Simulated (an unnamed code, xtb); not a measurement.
**GaH6OSn+: which of two structures lies lower**

Structure a: a singlet given by its coordinates. Structure b: a singlet given by its coordinates. Both are gas-phase species (loosely bound parts included), relaxed with PBE0-D3(BJ)/def2-SVP.

a (Å):

```xyz
9

Ga    0.4243   -1.4801   -0.4588
O    -0.2866   -2.3326   -2.1846
Sn    0.8594    1.0793   -0.9434
H    -0.4429   -1.8958   -3.0357
H    -0.5244   -3.2695   -2.2694
H     0.3828   -2.7866    0.3916
H     0.4181    1.2742   -2.5781
H    -0.1561    1.9137    0.1325
H     2.5187    1.3084   -0.6614
```

Close contacts (Å): Ga1–O2 2.05, Ga1–Sn3 2.64, Ga1–H6 1.56, O2–H4 0.97, O2–H5 0.97, Sn3–H7 1.70, Sn3–H8 1.70, Sn3–H9 1.70.

b (Å):

```
atom    x (Å)    y (Å)    z (Å)
  Ga  -1.0276  -0.9932  -2.9833
   O  -0.3048  -0.8476  -1.2297
  Sn   0.8218   0.7761  -0.2372
   H  -0.6258   0.3032  -3.7182
   H   2.7414  -0.7991  -0.1654
   H  -1.7716  -2.3371  -3.1183
   H  -0.4870  -1.6020  -0.6493
   H   0.7947  -0.2523   1.2078
   H   2.9294  -0.3641  -0.7771
```

Close contacts (Å): Ga1–O2 1.90, O2–Sn3 2.21, Ga1–H4 1.54, Ga1–H6 1.54, O2–H7 0.97, Sn3–H8 1.77, Sn3–H9 2.46, H5–H9 0.77.

Question: Which of the two would you expect CCSD(T)/def2-TZVP electronic energies to favour?

Answer: Too close to call at this level: CCSD(T)/def2-TZVP gives E(b) − E(a) = +0.44 kJ/mol.

Level by level:

| level | geometry | E(b) − E(a) (kJ/mol) | departure from the last row (kJ/mol) | job, with rough time for the two |
| --- | --- | --- | --- | --- |
| PBE0-D3(BJ)/def2-SVP | PBE0-D3(BJ)/def2-SVP | +19.63 | +19.19 | optimisation, 6.4 min |
| HF/def2-TZVP | PBE0-D3(BJ)/def2-SVP | +11.77 | +11.33 | part of the CCSD(T) run |
| MP2/def2-TZVP | PBE0-D3(BJ)/def2-SVP | −10.04 | −10.48 | part of the CCSD(T) run |
| CCSD(T)/def2-TZVP | PBE0-D3(BJ)/def2-SVP | +0.44 |  | single point, 1.9 min |

The largest departure from CCSD(T)/def2-TZVP is that of PBE0-D3(BJ)/def2-SVP, 19.19 kJ/mol. Levels run at GFN2-xTB geometries aren't shown.

With harmonic frequencies from PBE0-D3(BJ)/def2-SVP (ideal gas, rigid rotor, one conformer each, 200 K, 1 atm): on the last row, ΔE + ΔZPE = −10.92 kJ/mol. A mode under 50 cm⁻¹ makes harmonic enthalpies and free energies unreliable, so none is given.

The correlated steps freeze 14 core orbitals; the filled d shell of Ga and Sn is correlated, in a basis made for valence electrons. Atoms past krypton carry core potentials in the def2 sets and no spin–orbit term is included. Programs: unnamed code; the last row on 2 threads of Intel(R) Xeon(R) Platinum 8259CL CPU @ 2.50GHz (Skylake/Cascade Lake) on a shared host.
